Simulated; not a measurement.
nido-7,8,9-C3B8H12 (C₃H₁₂B₈), relaxed as a singlet with RKS PBE-D4/def2-SVP, starting from the GFN2-xTB geometry. Force threshold 0.03 eV/Å.

Start:

```xyz
23

C    -0.949   -1.263   -0.003
C    -0.763    1.160   -0.751
B     0.908    0.332    1.300
B    -0.565    1.260    0.956
B    -0.693   -0.415    1.473
B     1.542   -0.218   -0.326
C    -1.522    0.126    0.031
B     0.624   -1.305    0.725
B     0.434    0.481   -1.612
B     0.293   -1.355   -1.046
B     0.830    1.385   -0.104
H    -1.661   -2.076    0.093
H    -1.351    1.976   -1.158
H     1.600    0.562    2.220
H    -1.094    2.145    1.517
H    -1.315   -0.749    2.410
H     2.696   -0.363   -0.508
H    -2.604    0.215    0.054
H     0.993   -2.317    1.193
H     0.830    0.974   -2.609
H     0.573   -2.371   -1.577
H     1.355    2.424   -0.268
H    -0.160   -0.607   -2.009
```

```tsv
step	energy (eV)	largest force component (eV/Å)	SCF passes
1	-8700.9802	0.896	19
2	-8701.1906	0.478	19
3	-8701.1918	0.667	19
4	-8701.2390	0.075	20
5	-8701.2397	0.024	21
```

Force components are those of the run's own axes.

End:

```xyz
23

C    -0.944   -1.280    0.015
C    -0.756    1.185   -0.745
B     0.888    0.326    1.278
B    -0.594    1.268    0.942
B    -0.723   -0.426    1.465
B     1.541   -0.217   -0.322
C    -1.528    0.127    0.032
B     0.597   -1.324    0.713
B     0.453    0.437   -1.608
B     0.319   -1.321   -1.066
B     0.805    1.398   -0.126
H    -1.641   -2.122    0.121
H    -1.324    2.028   -1.159
H     1.597    0.564    2.225
H    -1.103    2.165    1.564
H    -1.325   -0.739    2.459
H     2.729   -0.357   -0.483
H    -2.621    0.226    0.085
H     1.000   -2.352    1.199
H     0.894    0.881   -2.642
H     0.650   -2.324   -1.653
H     1.367    2.454   -0.283
H    -0.281   -0.599   -2.012
```

By distances, no bond broke or formed. The bond that changes most is B9–B10, from 1.93 to 1.84 Å (atoms count from 1).

No frequencies were taken in this run, so the end may be a saddle point.

It took 9.5 s on 4 threads of Intel Xeon 6975P-C on a shared host.
